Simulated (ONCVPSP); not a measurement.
**radon, ONCV: configuration errors across variants**

| Quantity | Value |
| --- | --- |
| Element | Rn |
| Generator | ONCVPSP 4.0.1 |
| Type | optimised norm-conserving Vanderbilt (ONCV) |
| Functional | PBE |
| Relativity | scalar-relativistic |
| Frozen core | [Kr] 4d10 4f14 |
| Valence charge | 26 |
| Reference configuration | 5s2 5p6 5d10 6s2 6p6 |
| Partial waves | 5s+6s: rc 1.05 bohr, ncon 3, nbas 7, qcut 9.2 1/bohr, 2 projectors; 5p+6p: rc 1.10 bohr, ncon 3, nbas 6, qcut 10.3 1/bohr, 2 projectors; 5d: rc 1.15 bohr, ncon 4, nbas 9, qcut 8.4 1/bohr, 2 projectors, debl 2.8 Ha |
| Local potential | polynomial inside 1.05 bohr (lpopt 5, dvloc0 6 Ha) |
| Core correction | Teter function, fcfact 5.25, rcfact 1.35 |

All-electron excitation energies from the reference (eV): (1) 5s2 5p6 5d10 6s2 6p5 11.750; (2) 5s2 5p6 5d10 6s2 6p4 32.133; (3) 5s2 5p6 5d10 6s2 6p3 61.839; (4) 5s2 5p6 5d10 6s2 6p2 101.427.

1 further variants failed, have other tests or too few solved ones, and are left out.

Errors AE − PS in meV (a dash: test not solved or not reliable):

```
    change   (1)  (2)  (3)  (4)  bound ghosts  GHOST(+) flags above zero
      base  -4.4  -13  -27  -47          none                          s
s: rc 1.06  -4.4  -13  -27  -47          none                          s
s: rc 1.22  -4.4  -13  -27  -46          none                       none
s: rc 1.38  -4.4  -13  -27  -46          none                       none
 s: rc 1.5  -4.4  -13  -26  -45          none                       none
```

Problem. Give the same row for: s: rc 0.88; local potential polynomial inside 0.88 bohr (lpopt 5, dvloc0 6 Ha).

Solution. -5.0, -14, -29, -51; bound ghosts: none; GHOST(+) flags above zero: s.

Timing: 6 timed runs behind this needed 5.6 to 5.8 s of wall time each (median 5.7 s), on one thread (processor not recorded).
